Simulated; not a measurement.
Results of a calculation; reference values are marked as such.
The nobelium ion No43+, configuration [Kr] 4d10 4f12 5f1 (not the ground configuration).

Code: a radial shooting solver on a logarithmic mesh with Libxc functionals. Model: scalar-relativistic Kohn-Sham, BLYP, spin-polarised, spherical densities, point nucleus; open shells are filled with parallel spins first (spin-orbit coupling, left out, can overturn this in heavy ions).

Energy parts (hartree):
total: -35535.4877
kinetic: 44454.4834
electron-nucleus: -88594.0785
Hartree: 9109.2247
exchange-correlation: -505.1173

Orbitals (lengths in bohr, moments of r in powers of bohr):
[
 {"orbital": "1s up", "occ.": "1", "eigenvalue (hartree)": "-5592.531", "<r>": "0.01157"},
 {"orbital": "1s down", "occ.": "1", "eigenvalue (hartree)": "-5592.531", "<r>": "0.01157"},
 {"orbital": "2s up", "occ.": "1", "eigenvalue (hartree)": "-1138.851", "<r>": "0.04854"},
 {"orbital": "2s down", "occ.": "1", "eigenvalue (hartree)": "-1138.846", "<r>": "0.04854"},
 {"orbital": "2p up", "occ.": "3", "eigenvalue (hartree)": "-916.1092", "<r>": "0.04689"},
 {"orbital": "2p down", "occ.": "3", "eigenvalue (hartree)": "-916.1039", "<r>": "0.04689"},
 {"orbital": "3s up", "occ.": "1", "eigenvalue (hartree)": "-340.5646", "<r>": "0.1255"},
 {"orbital": "3s down", "occ.": "1", "eigenvalue (hartree)": "-340.4340", "<r>": "0.1255"},
 {"orbital": "3p up", "occ.": "3", "eigenvalue (hartree)": "-280.1096", "<r>": "0.1324"},
 {"orbital": "3p down", "occ.": "3", "eigenvalue (hartree)": "-279.9649", "<r>": "0.1324"},
 {"orbital": "3d up", "occ.": "5", "eigenvalue (hartree)": "-236.7910", "<r>": "0.1211"},
 {"orbital": "3d down", "occ.": "5", "eigenvalue (hartree)": "-236.6767", "<r>": "0.1210"},
 {"orbital": "4s up", "occ.": "1", "eigenvalue (hartree)": "-132.5527", "<r>": "0.2652"},
 {"orbital": "4s down", "occ.": "1", "eigenvalue (hartree)": "-132.3720", "<r>": "0.2652"},
 {"orbital": "4p up", "occ.": "3", "eigenvalue (hartree)": "-112.3913", "<r>": "0.2884"},
 {"orbital": "4p down", "occ.": "3", "eigenvalue (hartree)": "-112.2237", "<r>": "0.2885"},
 {"orbital": "4d up", "occ.": "5", "eigenvalue (hartree)": "-95.61896", "<r>": "0.2940"},
 {"orbital": "4d down", "occ.": "5", "eigenvalue (hartree)": "-95.44989", "<r>": "0.2941"},
 {"orbital": "4f up", "occ.": "7", "eigenvalue (hartree)": "-79.42675", "<r>": "0.2768"},
 {"orbital": "4f down", "occ.": "5", "eigenvalue (hartree)": "-79.22659", "<r>": "0.2770"},
 {"orbital": "5f up", "occ.": "1", "eigenvalue (hartree)": "-46.10704", "<r>": "0.5728"},
 {"orbital": "5f down", "occ.": "0", "eigenvalue (hartree)": "-45.94338", "<r>": "0.5744"}
]

The highest occupied level is 5f up at -1254.6 eV. Spin moment in Bohr magnetons: 3.

Cost: the calculation behind this needed 0.28 s of wall time on one thread (processor not recorded).
